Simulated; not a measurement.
Saddle point of C6H9F3O2, singlet (C₆H₉F₃O₂ (CC(C)(C)OC(=O)C(F)(F)F) → C₂HF₃O₂ (O=C(O)C(F)(F)F) + C₄H₈ (C=C(C)C); bonds formed: O1–H12; bonds broken: O7–C8, C11–H12), PBE0-D4/def2-TZVP structure:

```
atom    x (Å)    y (Å)    z (Å)
  O1   1.4609  -0.5416   1.4331
  C2   1.1619   0.6252   1.0930
  C3   1.4524   1.7347   2.1378
  F4   0.3674   1.9042   2.9111
  F5   2.4723   1.4230   2.9304
  F6   1.7207   2.9008   1.5556
  O7   0.6060   0.9838   0.0452
  C8  -0.6509  -0.6597  -0.8663
  C9  -0.0009  -0.4204  -2.1725
 C10  -1.8687   0.1175  -0.5455
 C11  -0.3066  -1.7908  -0.1031
 H12   0.5621  -1.2959   0.6210
 H13  -0.6055  -0.9357  -2.9312
 H14   0.0303   0.6389  -2.4190
 H15   1.0032  -0.8415  -2.2033
 H16  -1.7779   1.1586  -0.8481
 H17  -2.6927  -0.3371  -1.1123
 H18  -2.1216   0.0555   0.5124
 H19   0.2504  -2.5655  -0.6273
 H20  -1.0628  -2.1541   0.5890
```

Energies are electronic, without zero-point energy. Barriers and step energies count from the start structure reached by relaxing down the imaginary mode; all methods use the PBE0-D4 structures, on which another method's saddle can fall below an end. Computed with an electronic-structure code (basis: def2-TZVPP, with def2-QZVPP for the basis limit); correlated methods freeze the cores. B3LYP uses VWN-RPA correlation. Extrapolation: Hartree–Fock as exp(−7.88 √X), correlation as X^−2.97.

```json
{"method": "SPW92", "barrier (eV)": "?", "step energy (eV)": "0.680"}
{"method": "PBE-D4", "barrier (eV)": "1.334", "step energy (eV)": "0.412"}
{"method": "BLYP-D4", "barrier (eV)": "1.261", "step energy (eV)": "0.292"}
{"method": "r2SCAN-D4", "barrier (eV)": "?", "step energy (eV)": "0.524"}
{"method": "B97M-V", "barrier (eV)": "1.582", "step energy (eV)": "0.518"}
{"method": "PBE0-D4", "barrier (eV)": "1.659", "step energy (eV)": "0.527"}
{"method": "B3LYP-D4", "barrier (eV)": "1.530", "step energy (eV)": "0.389"}
{"method": "r2SCAN0-D4", "barrier (eV)": "1.716", "step energy (eV)": "0.584"}
{"method": "BHLYP-D4", "barrier (eV)": "1.841", "step energy (eV)": "0.510"}
{"method": "CAM-B3LYP-D4", "barrier (eV)": "?", "step energy (eV)": "0.513"}
{"method": "wB97X-V", "barrier (eV)": "1.859", "step energy (eV)": "0.635"}
{"method": "wB97M-V", "barrier (eV)": "1.781", "step energy (eV)": "0.536"}
{"method": "B2PLYP", "barrier (eV)": "1.660", "step energy (eV)": "0.414"}
{"method": "PBE-QIDH", "barrier (eV)": "1.885", "step energy (eV)": "0.613"}
{"method": "RPA on PBE", "barrier (eV)": "1.879", "step energy (eV)": "0.574"}
{"method": "HF", "barrier (eV)": "2.114", "step energy (eV)": "0.414"}
{"method": "MP2", "barrier (eV)": "1.945", "step energy (eV)": "0.553"}
{"method": "CCSD", "barrier (eV)": "2.017", "step energy (eV)": "0.536"}
{"method": "CCSD(T)", "barrier (eV)": "1.901", "step energy (eV)": "0.532"}
```

(1) Fill in the withheld barriers. (An estimate is asked for; the value comes from the calculation.)

No T1 diagnostic of these runs exceeds 0.018.

Answers

(1) Computed: r2SCAN-D4 1.468; CAM-B3LYP-D4 1.716; SPW92 1.377 eV. Each is the energy of the saddle less that of the start structure, by the same method.

For comparison, the barrier by CCSD(T) at an estimated basis limit (MP2 extrapolated from triple and quadruple zeta, plus CCSD(T) − MP2 in triple zeta) is 1.859 eV.

For scale, one of the runs: CCSD(T)/def2-TZVPP, 467 basis functions (an equivalent command: `dft run in.yaml --threads 4 --backend cuda`). The run took 2.2 min on 4 CPU threads and a share of one NVIDIA H100 (shared host), with 2.3 GiB of host memory at its peak.
